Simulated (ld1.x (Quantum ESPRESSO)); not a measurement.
# Al (Z = 13): RRKJ pseudisation with revPBE, scalar-relativistic reference atom.

ld1.x (Quantum ESPRESSO) 7.5 input, shortened:

```
&input
   title='Al', zed=13., rel=1, dft='REVPBE', iswitch=3,
   config='[Ne] 3s2 3p1'
 /
 &inputp
   pseudotype=2, tm=.false., lloc=0,
   nlcc=.false.
 /
2
2P  2  1   6.00   0.00  0.75  0.75  0.0
2S  1  0   2.00   0.00  0.30  0.30  0.0
 &test
   configts(1)='2s2 2p6 3s2 3p1'
 /
```

Occupied shells without a wave of their own: 3p, 3s. They enter only through the test configuration that unscreens the potential.

All-electron outer shells of the reference configuration (revPBE, scalar-relativistic, ld1.x):

```json
{"shell": "1s", "level (eV)": "-1511.53", "outermost node (bohr)": "–", "outermost maximum (bohr)": "0.08"}
{"shell": "2s", "level (eV)": "-108.28", "outermost node (bohr)": "0.16", "outermost maximum (bohr)": "0.50"}
{"shell": "2p", "level (eV)": "-69.62", "outermost node (bohr)": "–", "outermost maximum (bohr)": "0.43"}
{"shell": "3s", "level (eV)": "-7.72", "outermost node (bohr)": "0.80", "outermost maximum (bohr)": "2.11"}
{"shell": "3p", "level (eV)": "-2.70", "outermost node (bohr)": "0.82", "outermost maximum (bohr)": "2.64"}
```

Q: Tests: 2s2 2p6 3s2 3p0; 2s2 2p6 3s1 3p0; 2s2 2p6 3s0 3p0; 2s1 2p6 3s2 3p1; 2s2 2p6 3s0 3p3; 2s2 2p6 3s1 3p2; 2s2 2p5 3s2 3p1. Which has the largest error in its energy relative to the reference configuration, and how large is it?

A: 2s2 2p6 3s0 3p3, with -105 meV (all-electron minus pseudo) on +10.38 eV.

A Bessel basis up to 400 Ry misses an occupied level by 0.71 Ry, so cutoffs and ghosts were not judged.

Time and hardware: the calculation behind this took 1.8 s of wall time on one thread (processor not recorded).
